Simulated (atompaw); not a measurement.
Building the PAW (atompaw) potential for gold (Au) (LDA (PW92), scalar-relativistic).

atompaw 4.2.0.5 input, output lines left out:

```
Au 79
LDA-PW scalarrelativistic loggrid 2001 logderivrange -7 5 301
6 6 5 4 0 0
6 0 0
6 1 1
0 0 0
c
c
c
c
c
v
c
c
c
v
v
c
c
v
c
2
2.50 1.80 2.30 2.25
y
0.2
n
n
y
1
n
custom rrkj vanderbiltortho sinc
3 0.5 troulliermartins
2.50
2.50
1.65
2.50
2.50
2.50
```

All-electron outer shells of the reference configuration (LDA (PW92), scalar-relativistic, ld1.x):

```csv
shell,level (eV),outermost node (bohr),outermost maximum (bohr)
5s,-110.92,0.48,0.84
4f,-83.71,–,0.37
5p,-62.23,0.52,0.96
5d,-9.19,0.56,1.21
6s,-7.65,1.11,2.27
6p,-2.01,1.32,3.34
```

**Question.** Does this generation succeed?

**Answer.** No. atompaw 4.2.0.5 stopped with "atompaw: The overlap operator has at least one negative eigenvalue!": the overlap operator built from these waves and projectors is not positive definite.

The atompaw run behind this lasted 16 s of wall time on one thread (processor not recorded).
